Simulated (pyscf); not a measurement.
## Insertion: germylene (GeH₂) [singlet] + dichlorosilane (Cl–SiH₂–Cl) → Cl–SiH(Cl)–GeH₃

Gas phase, singlet surface, charge 0. Bonds broken: Si5–H7. Bonds formed: Ge1–Si5, Ge1–H7. Optimised with ωB97X-D3(BJ)/def2-SVP in PySCF.

Transition state (Å):

```xyz
8

Ge     0.7867     1.1213    -0.2643
H      0.9025     1.1376    -1.8106
H     -0.1269     2.3157     0.0986
Cl    -1.7062    -2.1055    -0.0298
Si    -0.0916    -0.9508     0.5834
Cl    -0.5097    -0.3999     2.5142
H     -0.6895     0.2202    -0.5057
H      1.0474    -1.8793     0.4471
```

One imaginary mode, 195i cm⁻¹; descent along it reached the two sides named, in the forms told below.

```
bond     change  reactant side (Å)  saddle  product side
-------  ------  -----------------  ------  ------------
Si5–H7   breaks              1.541   1.707           3.2
Ge1–Si5   forms                2.7   2.405         2.354
Ge1–H7    forms              1.893   1.746         1.533
```

Electronic energies relative to the separated reactants (kcal/mol):

```
level                   barrier  reaction energy  reverse barrier
----------------------  -------  ---------------  ---------------
ωB97X-D3(BJ)/def2-TZVP     -8.2            -49.3             41.1
PBE/def2-TZVP             -10.1            -43.6             33.5
r²SCAN/def2-TZVP          -11.4            -47.4             36.0
B3LYP-D3(BJ)/def2-TZVP     -3.6            -41.1             37.5
PBE0-D3(BJ)/def2-TZVP     -10.2            -47.3             37.1
M06-2X/def2-TZVP           -2.4            -40.6             38.3
ωB97M-D3(BJ)/def2-TZVP     -2.2            -40.2             38.0
HF/def2-TZVP               15.8            -34.2             50.0
```

With ωB97M-D3(BJ)/def2-TZVP energies and thermal terms (ideal gas, 1 atm, RRHO with modes under 100 cm⁻¹ raised to 100, one conformer, R ln 2 for rigid chiral ones), in kcal/mol:

```
T (K)   ΔH‡   ΔG‡     ΔH     ΔG
-----  ----  ----  -----  -----
298    -1.5   9.4  -37.9  -27.8
600    -1.2  20.4  -37.1  -17.8
900    -0.6  31.1  -36.0   -8.4
1200    0.0  41.5  -35.0   +0.7
```

On the reactant side the descent ends in an adduct with a Ge–Si contact, 9.9 kcal/mol under the separated species and 1.7 kcal/mol under the saddle at ωB97X-D3(BJ)/def2-TZVP. At ωB97X-D3(BJ), PBE, r²SCAN, B3LYP-D3(BJ), PBE0-D3(BJ), M06-2X, ωB97M-D3(BJ) the saddle lies under the separated reactants, which points to a path from their complex (located at ωB97X-D3(BJ) alone). All levels but ωB97X-D3(BJ) are single points on geometries optimised with that functional; their own saddles were not sought. What is counted as formed (Ge–Si) is already present as a longer contact in the reactant adduct; forming that adduct is a step of its own. One saddle was located; it need not be the lowest between these sides. Elements up to Kr have no core potential and no relativistic terms here.
